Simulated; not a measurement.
`C[Si](F)(Cl)C#N` + HCl → `N#C[Si](F)(Cl)Cl` + CH₄ at 500 K and 1 bar (ligand exchange at the Si–C bond).

Computed with an electronic-structure code on PBE0-D4/def2-TZVP structures; ΔE is electronic, products minus reactants. CCSD(T)/CBS is the MP2 limit (def2-TZVPP, def2-QZVPP) plus CCSD(T) − MP2 in def2-TZVPP, frozen cores. This one scheme is used for every species.

| species | CCSD(T)/CBS energy (Eh) | H − E (kJ/mol) | S (J/(mol·K)) |
| --- | --- | --- | --- |
| `C[Si](F)(Cl)C#N` | -981.39630 | 181.3 | 429.0 |
| HCl | -460.38127 | 32.5 | 201.9 |
| `N#C[Si](F)(Cl)Cl` | -1401.34551 | 83.2 | 411.4 |
| CH₄ | -40.46206 | 135.6 | 206.8 |

H − E and S are ideal-gas, rigid-rotor, harmonic terms from PBE0-D4/def2-TZVP, for one conformer and one mirror image of each species. 1 Eh = 2625.50 kJ/mol, R = 8.31446 J/(mol·K).

**Question.** By hand: ΔE, ΔH, ΔS and ΔG.

**Answer.** ΔE = (-1401.34551) + (-40.46206) − (-981.39630) − (-460.38127) = -0.03000 Eh = -78.8 kJ/mol. Δ(H − E) = 83.2 + 135.6 − 181.3 − 32.5 = 5.0, so ΔH = -73.8 kJ/mol. ΔS = 411.4 + 206.8 − 429.0 − 201.9 = -12.7 J/(mol·K). ΔG = -73.8 − 500 × (-12.7)/1000 = -67.5 kJ/mol.

**Question.** By hand: the equilibrium constant, and the temperature at which ΔG would vanish if ΔH and ΔS stayed fixed.

**Answer.** log₁₀ K = −ΔG/(RT ln 10) = 7.1. ΔG = 0 at ΔH/ΔS = 5811 K, far beyond where these terms or the molecules hold.

The number of gas molecules stays the same, so ΔS is small and ΔH decides. A doubt of 5 kJ/mol in ΔE shifts log₁₀ K by 0.5 here. Other conformers and mirror images would add mixing entropy, several J/(mol·K) or more a flexible species. These are equilibria of isolated gas molecules and say nothing of rates. Largest T1 diagnostic: 0.012 (customary marks: 0.02 for closed shells, 0.045 for open ones).

Wall times of runs on species here (2 to 9 atoms): PBE0-D4/def2-TZVPP single point (4 runs), 0.2 to 5.5 s each on 2 to 4 threads; PBE0-D4/def2-TZVP vibrational analysis (4 runs), 1.5 s to 1.8 min each on 2 to 4 threads, plus one NVIDIA H100 GPU for one of the runs. The processor was AMD EPYC 7R13 (where recorded). Some hosts and some GPUs were shared, so the times are rough. The program was a development build.
